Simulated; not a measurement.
The numbers below are computed, except where a source is named.
Ionisation ladder of caesium, from Cs I to Cs X. Each ion is in the ground configuration listed by NIST, and IE = E(next ion) - E(this ion). Code: a radial shooting solver on a logarithmic mesh with Libxc functionals. Model: Dirac Kohn-Sham, LDA (Slater exchange, Perdew-Wang correlation), spin-unpolarised, spherical densities, finite nucleus; open shells are shared between the two j in proportion to 2j + 1; Fermi nuclear charge, rms radius 4.8041 fm.

species	configuration	IE, Delta-SCF (eV)	<r> HOMO (bohr)	IE, NIST (eV)	kind	error (eV)
Cs I	[Xe] 6s1	3.996	5.54	3.894	exp.	+0.102
Cs II	[Xe]	23.867	2.10	23.157	exp.	+0.709
Cs III	[Kr] 4d10 5s2 5p5	34.354	2.01	33.195	semi-emp.	+1.159
Cs IV	[Kr] 4d10 5s2 5p4	45.487	1.94	43	theory	+2.487
Cs V	[Kr] 4d10 5s2 5p3	57.177	1.87	56	theory	+1.177
Cs VI	[Kr] 4d10 5s2 5p2	69.343	1.81	69	theory	+0.243
Cs VII	[Kr] 4d10 5s2 5p1	81.902	1.76	83	theory	-0.998
Cs VIII	[Kr] 4d10 5s2	112.46	1.54	110	semi-emp.	+2.4
Cs IX	[Kr] 4d10 5s1	126.84	1.51	125.6	semi-emp.	+1.2
Cs X	[Kr] 4d10	210.83	0.816	213	exp.	-2.5

Reference values: NIST Atomic Spectra Database (exp. = measured, semi-emp. = semi-empirical, theory = theoretical value adopted there). Errors are taken from the NIST values before rounding. The ionisation energy per charge of the ion left behind rises most, in proportion, at Cs II ([Xe]), from 3.996 to 11.933 eV. Against the entries that are not theoretical the mean signed error is +1.9 % and the largest +3.5 %. Spin polarisation and multiplet splitting are left out, so open shells lie too high by an amount that depends on their filling. Sharing an open shell by 2j + 1 raises it above the true ground level by a part of the spin-orbit splitting, which enters the differences from NIST.

Beside tabulated values, note that spin-unpolarised runs miss the spin-polarisation part of the exchange energy of open shells.

Timing: 11 timed runs behind this took 0.11 to 4 s of wall time each (median 0.13 s), on one thread (processor not recorded).
